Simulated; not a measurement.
All-electron atom: Og in [Rn] 5f14 6d10 7s2 7p6 (a chosen configuration; the ground configuration is not known). All-electron calculation, scalar-relativistic Kohn-Sham, BLYP, spin-polarised, spherical densities, finite nucleus; Fermi nuclear charge, rms radius 6.14 fm (estimated from 0.836 A^(1/3) + 0.57 fm). Program: a radial shooting solver on a logarithmic mesh with Libxc functionals.

Normalised radial functions P(r) = r R(r), r in bohr:

r               7s       7p
0.0004264   0.0581   0.0008
0.0006835   0.0721   0.0016
0.001096    0.0861   0.0033
0.001771    0.0969   0.0067
0.002839    0.0978   0.0131
0.004552    0.0790   0.0249
0.007298    0.0288   0.0447
0.0117     -0.0533   0.0715
0.01891    -0.1287   0.0916
0.03031    -0.0964   0.0653
0.0486      0.0902  -0.0392
0.07791     0.1716  -0.1224
0.1249     -0.1424   0.0271
0.2002     -0.1399   0.1555
0.3236      0.3423  -0.1674
0.5188     -0.2511  -0.0461
0.8318     -0.2661   0.3461
1.333       0.7792  -0.1964
2.138       0.7064  -0.6970
3.455       0.1670  -0.4769
5.539       0.0105  -0.1370
8.88        0.0001  -0.0138

7s: eigenvalue -27.607 eV, 6 radial nodes at r = 0.00875, 0.0398, 0.105, 0.226, 0.453, 0.937 bohr, <r> = 1.79 bohr, 90 % of the charge inside 2.55 bohr. 7p: eigenvalue -6.947 eV, 5 radial nodes at r = 0.0420, 0.119, 0.262, 0.540, 1.18 bohr, <r> = 2.71 bohr, 90 % of the charge inside 4.02 bohr.

The run behind this needed 0.49 s on one thread (processor not recorded).
